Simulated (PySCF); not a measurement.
Isomers of C2H6BN. Isolated molecules, 0 K electronic values unless said otherwise. One relaxed conformer stands for each flexible species; it need not be the lowest. Strings in code marks are SMILES.

The S1–T1 gap (TDA) from two functionals at the same geometries (B3LYP-D3(BJ)/def2-TZVP), both in PySCF: PBE-D3(BJ)/def2-TZVP and B3LYP-D3(BJ)/def2-TZVP. B3LYP has the VWN-RPA correlation part, as in Gaussian. Excitations are Tamm–Dancoff values on a coarser integration grid. The basis has no diffuse functions, so Rydberg states are missing or too high.

```
species         B3LYP-D3(BJ)/def2-TZVP (eV)
--------------  ---------------------------
`[H]/B=C/NC`                           0.47
`B/C=N\C`                              0.66
`[H]/N=C(\B)C`                         0.82
`B/C=C\N`                              1.99
```

Problem. What does PBE-D3(BJ)/def2-TZVP give for each?

Solution. 
- `[H]/B=C/NC`: 0.52
- `B/C=N\C`: 0.61
- `[H]/N=C(\B)C`: 1.03
- `B/C=C\N`: 2.04
Over these rows, drawn at random from the members with no instability flagged (it was tested for open shells, ions and some series alone), PBE minus B3LYP-D3(BJ): mean +0.06 eV, from -0.06 eV to +0.21 eV.
